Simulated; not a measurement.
The numbers below are computed, except where a source is named.
All-electron atom: the chromium ion Cr7+ in [Ne] 3s2 3p5. Level of theory: Dirac Kohn-Sham, PBE, spin-unpolarised, spherical densities, finite nucleus; open shells fill j = l - 1/2 first; Fermi nuclear charge, rms radius 3.6452 fm (a radial shooting solver on a logarithmic mesh with Libxc functionals).

Unscreened Slater integrals over Kohn-Sham orbitals (eV). Large and small components are both included.

integral,value
"F0(3p3/2,3p3/2)",28.748
"F2(3p3/2,3p3/2)",14.609
"F0(3p3/2,3p1/2)",28.846
"G2(3p3/2,3p1/2)",14.647
"F0(3p3/2,3s1/2)",29.078
"G1(3p3/2,3s1/2)",19.386
"F0(3p3/2,2p3/2)",38.601
"F2(3p3/2,2p3/2)",8.2691
"G0(3p3/2,2p3/2)",3.3091
"G2(3p3/2,2p3/2)",3.4772
"F0(3p1/2,3p1/2)",28.946
"F0(3p1/2,3s1/2)",29.178
"G1(3p1/2,3s1/2)",19.429
"F0(3p1/2,2p3/2)",38.837
"G2(3p1/2,2p3/2)",3.4747
"F0(3s1/2,3s1/2)",29.448
"F0(3s1/2,2p3/2)",38.868
"G1(3s1/2,2p3/2)",3.4392
"F0(2p3/2,2p3/2)",95.559
"F2(2p3/2,2p3/2)",44.967

Cost: the run behind this took 0.08 s on one thread of Arm Neoverse N1. The host was shared with other jobs.
